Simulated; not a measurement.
Cost and result for the atomization energy of CH7AlGeO, SMILES `[OH][AlH][CH2][GeH3]` (11 atoms, 10 bonds).

```xyz
11

O    -2.225   -0.864    0.956
Al   -1.227   -0.804   -0.418
C     0.676   -0.645   -0.103
Ge    1.290    1.200    0.121
H    -3.177   -0.921    0.908
H    -1.884   -0.851   -1.861
H     0.959   -1.189    0.804
H     1.235   -1.071   -0.942
H     0.831    2.062   -1.073
H     0.695    1.806    1.405
H     2.827    1.276    0.203
```

The species carries charge 0 and has multiplicity 1. Correlated methods include outer-core shells of Ge, which these sets cover unevenly. Scalar relativity is left out up to krypton. All single points use the PBE0-D4/def2-TZVP geometry. It is one conformer, not always the lowest. Program: an electronic-structure code. All runs use 4 threads of an Arm Neoverse V2 on a shared host. Times are those of one run each, without the atoms' runs, and a repeat can differ threefold. Electronic energies, without spin–orbit coupling; frozen cores. CCSD(T)/CBS adds CCSD(T) − MP2 in def2-TZVPP to the MP2 limit, and its time is that of the two runs behind it. T1 = 0.012. With those shells the extrapolation isn't a true limit.

CCSD(T)/CBS is a level of theory with its own doubt, some kJ/mol a heavy atom from the limit and from the frozen cores, so smaller differences don't rank the functionals.

| level | functions | wall time |
| --- | --- | --- |
| revPBE-D4/def2-TZVPP | 250 | 2 s |
| BLYP-D4/def2-TZVPP | 250 | 2 s |
| PBE-D4/def2-TZVPP (with forces) | 250 | 2.5 s |
| BHLYP-D4/def2-TZVPP | 250 | 3.4 s |
| CAM-B3LYP-D4/def2-TZVPP | 250 | 3.8 s |
| B2PLYP/def2-TZVPP | 250 | 5.5 s |
| CCSD(T)/def2-SVP | 113 | 6.5 s |
| ωB97X-V/def2-TZVPP | 250 | 8.5 s |
| B97M-V/def2-TZVPP | 250 | 9 s |
| ωB97M-V/def2-TZVPP (with forces) | 250 | 12 s |
| MP2/def2-QZVPP | 483 | 22 s |
| CCSD(T)/def2-TZVPP | 250 | 2.7 min |
| CCSD(T)/CBS(def2) | – | 3.1 min |

What atomization energy does each give, and how far from CCSD(T)/CBS? (An estimate is asked.)

Computed: 
| level | atomization (kcal/mol) | difference from CCSD(T)/CBS | per bond |
| --- | --- | --- | --- |
| revPBE-D4/def2-TZVPP | 832.8 | -24.7 | -2.5 |
| BLYP-D4/def2-TZVPP | 841.8 | -15.7 | -1.6 |
| PBE-D4/def2-TZVPP (with forces) | 850.9 | -6.6 | -0.7 |
| BHLYP-D4/def2-TZVPP | 830.9 | -26.6 | -2.7 |
| CAM-B3LYP-D4/def2-TZVPP | 854.0 | -3.5 | -0.3 |
| B2PLYP/def2-TZVPP | 841.7 | -15.8 | -1.6 |
| CCSD(T)/def2-SVP | 804.5 | -53.0 | -5.3 |
| ωB97X-V/def2-TZVPP | 855.7 | -1.8 | -0.2 |
| B97M-V/def2-TZVPP | 860.7 | 3.2 | 0.3 |
| ωB97M-V/def2-TZVPP (with forces) | 851.5 | -6.0 | -0.6 |
| MP2/def2-QZVPP | 854.8 | -2.7 | -0.3 |
| CCSD(T)/def2-TZVPP | 838.3 | -19.2 | -1.9 |
| CCSD(T)/CBS(def2) | 857.5 | 0.0 | 0.0 |

The D4 term adds +7.8 kcal/mol with B3LYP and +4.1 kcal/mol with PBE0; it sums over pairs of atoms, weighted by their polarisabilities, and B3LYP, whose exchange is more repulsive, gets the larger term. From r2SCAN to r2SCAN0 (25 % exact exchange), in def2-TZVPP and without D4, the atomization energy moves by −11.0 kcal/mol: exact exchange takes away binding that semilocal exchange gives to molecules. Leaving LDA and LC-ωPBE aside and taking each functional with its dispersion term where it has one, the values spread over 29.8 kcal/mol, from BHLYP-D4 to B97M-V. LDA lies +110.9 kcal/mol from PBE without D4, its usual overbinding.

B3LYP here is the variant with VWN-RPA as its local correlation; programs differ in this.

For some Ge, Se and Sn compounds the MP2-based and the directly extrapolated limit differ by 10 to 25 kJ/mol.
